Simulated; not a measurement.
A set of 12 reactions (hydrogenolysis), with CCSD(T)/CBS values in kJ/mol:

| reaction | ΔE |
| --- | --- |
| `[CH3][Ga]([CH3])[NH2]` + H₂ → `[CH3][GaH][NH2]` + CH₄ | -31.4 |
| `C#CO[CH2][AlH][OH]` + H₂ → `[OH][AlH2]` + `C#COC` | -6.2 |
| `C=C[SiH](Cl)Cl` + H₂ → `C=C[SiH2]Cl` + HCl | 83.5 |
| `C[CH2][Al]([Cl])[Cl]` + H₂ → `[CH3][Al]([Cl])[Cl]` + CH₄ | -83.9 |
| `O[SiH](F)F` + H₂ → `O[SiH2]F` + H–F | 142.6 |
| `C[SiH](F)C#N` + H₂ → `C[SiH2]C#N` + H–F | 114.2 |
| `C[Si](F)(S)S` + H₂ → `C[SiH](F)S` + H₂S | 47.3 |
| `F[SiH](F)/C=C\[SiH3]` + H₂ → `C=C[SiH](F)F` + SiH₄ | -31.0 |
| `BO[SiH2][GeH2][F]` + H₂ → `BO[SiH2][GeH3]` + H–F | 20.6 |
| `[NH2][GeH2][Si](N)(O)O` + H₂ → `N[SiH](O)O` + `[NH2][GeH3]` | -14.9 |
| `N[Si](N)(N)Cl` + H₂ → `N[SiH](N)Cl` + NH₃ | 43.1 |
| `S[CH](S)[GeH3]` + H₂ → `S[CH2][GeH3]` + H₂S | -71.8 |

Gas-phase electronic energies from the program, PBE0-D4/def2-TZVP geometries. CBS: MP2 limit from def2 TZ/QZ plus the TZ coupled-cluster correction, frozen cores. This one scheme is used for every species. Functionals use def2-TZVPP. B3LYP here is the variant with VWN-RPA as its local correlation; programs differ in this. For Ga, Ge outer-core shells are correlated without core-valence functions, which leaves a few kJ/mol of doubt a bond. Scalar relativity is left out up to krypton. One conformer a species, not always the lowest.

Question: Give the mean, mean absolute and largest difference (level minus CCSD(T)/CBS, kJ/mol) for: r2SCAN-D4, PBE0-D4, B3LYP-D4, ωB97M-V, B2PLYP, PBE, B3LYP, HF/def2-TZVPP, MP2/def2-TZVPP, SCS-MP2/def2-TZVPP, CCSD/def2-TZVPP, SCS-MP2/def2-QZVPP, HF/CBS(def2), MP2/CBS(def2). (Best estimate.)

Answer: the program gave:
```
             level   mean  mean absolute  largest
         r2SCAN-D4    4.4            6.1     11.3
           PBE0-D4   -1.0            3.2     -6.9
          B3LYP-D4    0.2            3.8     12.2
           ωB97M-V    0.4            3.0      7.7
            B2PLYP   -4.5            7.3    -13.2
               PBE   -3.2            4.8     -8.4
             B3LYP   -9.2           11.5    -21.7
     HF/def2-TZVPP  -20.1           22.7    -48.1
    MP2/def2-TZVPP    3.2            3.4      5.5
SCS-MP2/def2-TZVPP   -1.7            4.1      9.5
   CCSD/def2-TZVPP   -7.0            7.1    -13.2
SCS-MP2/def2-QZVPP   -0.2            3.3      9.4
      HF/CBS(def2)  -19.8           23.5    -47.8
     MP2/CBS(def2)    5.9            5.9     11.2
```

The largest T1 diagnostic in the set is 0.014, for `C#CO[CH2][AlH][OH]` (customary mark 0.02).

CCSD(T)/CBS is a level of theory with its own doubt, and the functionals carry their triple-zeta basis error, so these figures describe this set and don't rank the functionals.

Wall times of runs on species here (2 to 14 atoms): PBE0-D4/def2-TZVPP single point (33 runs), 0.05 to 5.5 s each on 2 to 4 threads, plus one NVIDIA H100 GPU for 2 of the runs; B97M-V/def2-TZVPP single point (28 runs), 0.15 to 14 s each on 2 to 4 threads; MP2/def2-QZVPP single point (23 runs), 3.5 to 38 s each on 2 to 4 threads, plus one NVIDIA H100 GPU for 2 of the runs; PBE0-D4/def2-TZVP vibrational analysis (27 runs), 0.15 s to 3.5 min each on 2 to 4 threads. They ran on various AMD EPYC, Arm Neoverse and Intel Xeon processors (where recorded). Some hosts and some GPUs were shared, and the program was a development build.
